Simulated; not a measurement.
All-electron atom: Zn II in [Ar] 3d10 4s1.

Calculated with a radial shooting solver on a logarithmic mesh with Libxc functionals: scalar-relativistic Kohn-Sham, LDA (Slater exchange, VWN5 correlation), spin-polarised, spherical densities, finite nucleus; open shells are filled with parallel spins first; Fermi nuclear charge, rms radius 3.9283 fm.

Energy parts (hartree):
total: -1792.95955
kinetic: 1820.76044
electron-nucleus: -4313.24768
Hartree: 768.09626
exchange-correlation: -68.56856

Orbitals (lengths in bohr, moments of r in powers of bohr; <r^-3> diverges for s and p1/2):
| orbital | occ. | eigenvalue (hartree) | <1/r> | <r^-3> | <r^2> | <r^4> |
|---|---|---|---|---|---|---|
| 1s up | 1 | -349.7382 | 30.18 | - | 0.003415 | 0.00002998 |
| 1s down | 1 | -349.7362 | 30.18 | - | 0.003415 | 0.00002998 |
| 2s up | 1 | -42.83834 | 6.574 | - | 0.06059 | 0.006372 |
| 2s down | 1 | -42.83830 | 6.574 | - | 0.06059 | 0.006372 |
| 2p up | 3 | -37.22716 | 6.458 | 793.5 | 0.04830 | 0.004709 |
| 2p down | 3 | -37.22680 | 6.457 | 793.5 | 0.04830 | 0.004709 |
| 3s up | 1 | -5.08392 | 2.087 | - | 0.5394 | 0.4763 |
| 3s down | 1 | -5.08294 | 2.087 | - | 0.5387 | 0.4744 |
| 3p up | 3 | -3.41771 | 1.933 | 103.1 | 0.6048 | 0.6522 |
| 3p down | 3 | -3.41596 | 1.935 | 103.2 | 0.6030 | 0.6465 |
| 3d up | 5 | -0.74124 | 1.514 | 9.490 | 1.095 | 3.452 |
| 3d down | 5 | -0.73381 | 1.526 | 9.622 | 1.059 | 3.182 |
| 4s up | 1 | -0.54354 | 0.5469 | - | 6.438 | 67.54 |
| 4s down | 0 | -0.50336 | 0.5451 | - | 6.584 | 72.17 |
| 4p up | 0 | -0.30779 | 0.4211 | 4.645 | 10.64 | 191.5 |
| 4p down | 0 | -0.27301 | 0.4068 | 4.298 | 11.64 | 235.6 |
| 4d up | 0 | -0.08619 | 0.2070 | 0.1882 | 46.14 | 3840 |
| 4d down | 0 | -0.07833 | 0.1830 | 0.1204 | 56.03 | 5580 |
| 4f up | 0 | -0.03249 | 0.06958 | 0.0005893 | 309.7 | 146900 |
| 4f down | 0 | -0.03231 | 0.06846 | 0.0005464 | 316.5 | 152400 |
| 5s up | 0 | -0.13032 | 0.2065 | - | 45.93 | 3200 |
| 5s down | 0 | -0.12456 | 0.1995 | - | 49.06 | 3645 |

The highest occupied level is 4s up at -14.790 eV. The electron density at the nucleus is 2.52e+04 e/bohr^3 (large components only). For comparison, the ionisation energy in NIST's Atomic Spectra Database is 17.964 eV (measured). In exact Kohn-Sham theory the highest level is minus the ionisation energy, but local and semilocal functionals leave it too shallow, through self-interaction and a potential that decays too fast; potentials with the right tail come closer. The spin density at the nucleus is 11.88 e/bohr^3 (1s 0.08, 2s 0.06, 3s -0.11, 4s 11.86). Summed over all electrons, <r^2> = 22.33 bohr^2, which gives a Langevin (diamagnetic) susceptibility term of -17.7 x 10^-6 cm^3/mol. The density falls to 0.001 e/bohr^3 at r = 3.61 bohr.

Time and hardware: the run behind this took 0.2 s of wall time on one thread (processor not recorded).
